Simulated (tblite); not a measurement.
C₃H₆B₂O.
SMILES with atom numbers: `[BH2:1][O:2][BH:3][C:4]#[C:5][CH3:6]` (hydrogens: H7, H8 on B1; H9 on B3; H10, H11, H12 on C6)

Computed with GFN2-xTB (tblite), gas phase: Langevin dynamics at 400 K from the optimised GFN2-xTB geometry, time step 0.5 fs, friction 0.01 fs⁻¹, 2000 steps. The instantaneous temperature is 2·E(kin)/(3Nk) with all 3N coordinates.

```tsv
t (fs)	T (K)	E(pot) above start (eV)	B1–O2 (Å)	O2–B3 (Å)	B3–C4 (Å)	C4≡C5 (Å)	C5–C6 (Å)	B1–H7 (Å)
0	349	0.000	1.293	1.305	1.524	1.206	1.446	1.182
25	312	0.393	1.325	1.292	1.490	1.210	1.452	1.164
50	470	0.347	1.331	1.336	1.511	1.223	1.433	1.197
75	458	0.341	1.277	1.333	1.520	1.194	1.464	1.249
100	245	0.527	1.236	1.332	1.485	1.231	1.448	1.276
125	292	0.297	1.279	1.338	1.530	1.227	1.475	1.257
150	287	0.496	1.333	1.291	1.487	1.187	1.424	1.291
175	351	0.434	1.324	1.280	1.577	1.205	1.491	1.206
200	419	0.312	1.262	1.295	1.482	1.217	1.432	1.160
225	274	0.624	1.291	1.359	1.542	1.211	1.432	1.137
250	437	0.535	1.332	1.342	1.630	1.195	1.446	1.195
275	483	0.382	1.258	1.261	1.522	1.208	1.402	1.178
300	434	0.298	1.301	1.291	1.553	1.219	1.421	1.164
325	405	0.552	1.306	1.324	1.491	1.197	1.425	1.175
350	467	0.386	1.279	1.316	1.558	1.210	1.487	1.155
375	334	0.529	1.277	1.277	1.476	1.211	1.414	1.207
400	254	0.703	1.308	1.330	1.592	1.232	1.431	1.270
425	357	0.555	1.324	1.305	1.541	1.182	1.408	1.232
450	418	0.531	1.298	1.326	1.485	1.211	1.411	1.159
475	239	0.683	1.287	1.339	1.559	1.255	1.421	1.115
500	406	0.492	1.281	1.317	1.523	1.199	1.405	1.115
525	328	0.445	1.298	1.324	1.567	1.173	1.459	1.190
550	340	0.377	1.307	1.294	1.501	1.234	1.441	1.217
575	290	0.580	1.308	1.284	1.548	1.243	1.398	1.239
600	346	0.441	1.307	1.294	1.540	1.186	1.444	1.253
625	415	0.454	1.265	1.303	1.563	1.193	1.511	1.236
650	437	0.532	1.258	1.303	1.509	1.221	1.450	1.173
675	411	0.449	1.294	1.336	1.484	1.223	1.457	1.150
700	403	0.509	1.308	1.301	1.555	1.226	1.463	1.110
725	466	0.503	1.310	1.267	1.547	1.186	1.439	1.147
750	391	0.459	1.327	1.321	1.597	1.199	1.461	1.210
775	407	0.468	1.326	1.381	1.479	1.214	1.409	1.216
800	284	0.705	1.295	1.368	1.489	1.248	1.449	1.180
825	429	0.718	1.329	1.328	1.501	1.185	1.508	1.225
850	354	0.707	1.334	1.316	1.493	1.182	1.527	1.202
875	379	0.619	1.288	1.356	1.502	1.268	1.488	1.192
900	469	0.659	1.307	1.379	1.478	1.211	1.451	1.144
925	347	0.604	1.336	1.349	1.568	1.168	1.496	1.152
950	433	0.392	1.347	1.292	1.478	1.205	1.440	1.192
975	386	0.505	1.334	1.305	1.514	1.251	1.502	1.192
1000	400	0.511	1.272	1.295	1.521	1.200	1.500	1.158
```

**Question.** From 500 fs on, how do temperature and potential energy compare with equipartition?

**Answer.** The mean temperature of these 21 frames is 387 K against the target 400 K, and the mean potential energy 0.53 eV against 30 × kT/2 = 0.52 eV for 30 classical harmonic modes. For 12 atoms in a canonical ensemble the temperature itself scatters by T·√(2/(3N)) = 94 K; here its standard deviation is 50 K. The whole run lasts only 10 friction times of 100 fs, so these averages carry a wide statistical error.

**Question.** What are the kinetic and total energies of the listed frame with the highest potential energy?

**Answer.** The one at 825 fs, 0.718 eV above the start. Its kinetic energy is 3NkT/2 = 0.665 eV at 429 K, so the sum is 1.38 eV; over the listed frames the sum runs from 0.54 to 1.39 eV, since the thermostat adds and removes energy.

**Question.** How much do the listed bonds fluctuate from 500 fs on?

**Answer.** 
```tsv
bond	at the start (Å)	mean (Å)	standard deviation (Å)
B1–O2	1.293	1.306	0.024
O2–B3	1.305	1.320	0.031
B3–C4	1.524	1.522	0.034
C4≡C5	1.206	1.210	0.027
C5–C6	1.446	1.462	0.035
B1–H7	1.182	1.185	0.039
```

The motion is classical and holds no zero-point motion.

The cost below is that of the whole dynamics run. On one thread of an Arm Neoverse V2 (shared host), this took 5.8 s and 0.18 GiB of memory at its peak.
